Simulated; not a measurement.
Two structures of CH11NSi2, closed shell, reached by relaxing down either side of one saddle point (PBE0-D4/def2-TZVP). Energies are electronic, without zero-point energy. Basis: def2-TZVPP and def2-QZVPP; cores frozen in the correlated methods. Extrapolation: Hartree–Fock as exp(−7.88 √X), correlation as X^−2.97. First:

Si1  (-1.662, -0.187, -1.028)
Si2  (-0.074, -1.849, -0.626)
H3  (-1.188, 0.769, -2.065)
H4  (-2.943, -0.768, -1.529)
H5  (-1.986, 0.565, 0.214)
H6  (1.884, 0.647, -0.196)
N7  (0.955, 0.942, 0.077)
C8  (0.881, 1.173, 1.511)
H9  (0.339, -1.872, 0.803)
H10  (-0.614, -3.205, -0.942)
H11  (1.131, -1.656, -1.479)
H12  (0.753, 1.791, -0.437)
H13  (1.571, 1.939, 1.886)
H14  (-0.135, 1.471, 1.775)
H15  (1.091, 0.240, 2.036)
(Å)

Second:

Si1  (-1.631, 0.869, -0.544)
Si2  (1.092, -1.946, -0.657)
H3  (-1.631, 0.757, -2.024)
H4  (-2.272, -0.319, 0.081)
H5  (-2.448, 2.060, -0.160)
H6  (2.226, -0.993, -0.545)
N7  (0.012, 0.931, -0.032)
C8  (0.377, 1.027, 1.367)
H9  (0.316, -1.987, 0.605)
H10  (0.222, -1.598, -1.807)
H11  (1.658, -3.303, -0.899)
H12  (0.661, 1.402, -0.644)
H13  (1.400, 0.676, 1.525)
H14  (0.296, 2.043, 1.775)
H15  (-0.277, 0.380, 1.958)
(Å)

Q: Which bonds change from the first to the second?

A: Si₂H₆ ([SiH3][SiH3]) + CH₅N ([CH3][NH2]) → CH₇NSi ([CH3][NH][SiH3]) + SiH₄; bonds formed: Si1–N7, Si2–H6; bonds broken: Si1–Si2, H6–N7.

Q: Give the saddle point's structure and its height above each. (An estimate is asked for; the value comes from the calculation.)

A: The calculation gives: 163.7 kJ/mol above the first and 199.3 kJ/mol above the second (CCSD(T) at an estimated basis limit (MP2 extrapolated from triple and quadruple zeta, plus CCSD(T) − MP2 in triple zeta)).
```xyz
15
angstrom
Si -1.2193 0.5287 -0.6852
Si 0.5334 -2.0110 -0.6935
H -1.1392 0.2623 -2.1315
H -1.9191 -0.4416 0.1764
H -1.9165 1.8457 -0.5038
H 0.8923 0.1153 -0.3108
N 0.4204 1.0664 -0.0049
C 0.4588 1.1732 1.4621
H 0.5051 -2.8354 0.5695
H -0.5801 -2.6294 -1.5001
H 1.7667 -2.5191 -1.3939
H 0.7897 1.8996 -0.4606
H 1.4344 1.5284 1.7911
H -0.3188 1.8466 1.8231
H 0.2920 0.1703 1.8621
```

T1 diagnostic: at most 0.013.

Labels in which every atom is bracketed show which atoms are joined, not bond orders.

For scale, one of the runs: CCSD(T)/def2-TZVPP, 300 basis functions, launched by `dft run in.yaml --threads 8 --pin off --events-out ev --progress --plain --max-ram 19148MiB`. The run took 2.4 min on 8 CPU threads of an Arm Neoverse V1 (shared host), with 9.8 GiB of host memory at its peak.
